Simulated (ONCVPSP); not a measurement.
## Logarithmic derivatives: gold, ONCV

Au (Z = 79), optimised norm-conserving Vanderbilt (ONCV), made with ONCVPSP 4.0.1 (PBE, scalar-relativistic). Core [Kr] 4d10 4f14 5s2, reference 5p6 5d10 6s1. Waves: 6s: rc 1.95 bohr, ncon 4, nbas 7, qcut 4 1/bohr, 2 projectors, debl 3.4 Ha; 5p: rc 1.50 bohr, ncon 4, nbas 7, qcut 11.3 1/bohr, 2 projectors, debl 1.5 Ha; 5d: rc 2.35 bohr, ncon 5, nbas 9, qcut 6.8 1/bohr, 3 projectors, debl 1.1 Ha. Local part: polynomial inside 1.45 bohr (lpopt 5, dvloc0 0 Ha). Core correction: Teter function, fcfact 3.25, rcfact 1.65.

In the p channel the program set the typed energies aside and used -2.197, 0.250 Ha.

The phase is arctan(r·R′/R) of the radial function R(r), unwrapped; energies in Ha, scanned from -4 to 5 Ha. A pole is an energy at which the radial function vanishes at the test radius. The pseudo phase is shifted by a multiple of π to meet the all-electron one at the reference energy, and phase errors are pseudo minus all-electron; the curves can meet again beyond the range given. Levels narrower than the energy grid can be missing from the lists of poles.

For each channel, where are the poles, and over which energies does the pseudopotential scatter like the atom?

| channel | radius (bohr) | reference energy (Ha) | poles, all-electron | poles, pseudo | unbroken range about the reference energy with phases within 0.05 rad | phase error 1 Ha above the reference energy (rad) |
| --- | --- | --- | --- | --- | --- | --- |
| s | 1.98 | -0.21 | -3.93, 2.88 | -2.79, 2.88 | above -2.5 | +0.000 |
| p | 1.52 | -2.20 | -1.22 | -1.22 | the whole range | -0.000 |
| d | 2.38 | -0.25 | 0.01, 3.91 | 0.01, 3.91 | the whole range | +0.000 |

Note: ghosts flagged at negative energy: s at -76.9 eV; GHOST(+) flagged for s at 225.7 eV. A true bound ghost makes a file unfit for plane-wave use.

Phases in the d channel:

```tsv
E (Ha)	all-electron	pseudo
-3.98	1.396	1.396
-3.50	1.382	1.382
-3.02	1.364	1.364
-2.54	1.340	1.340
-2.06	1.305	1.305
-1.58	1.248	1.248
-1.10	1.126	1.126
-0.62	0.552	0.552
-0.14	-1.422	-1.422
0.34	-1.761	-1.761
0.82	-2.036	-2.036
1.30	-2.832	-2.832
1.78	-4.072	-4.072
2.26	-4.431	-4.431
2.74	-4.566	-4.566
3.22	-4.640	-4.640
3.70	-4.692	-4.692
4.18	-4.737	-4.737
4.66	-4.783	-4.783
```

Time and hardware: the ONCVPSP run behind this took 5 s of wall time on one thread (processor not recorded).
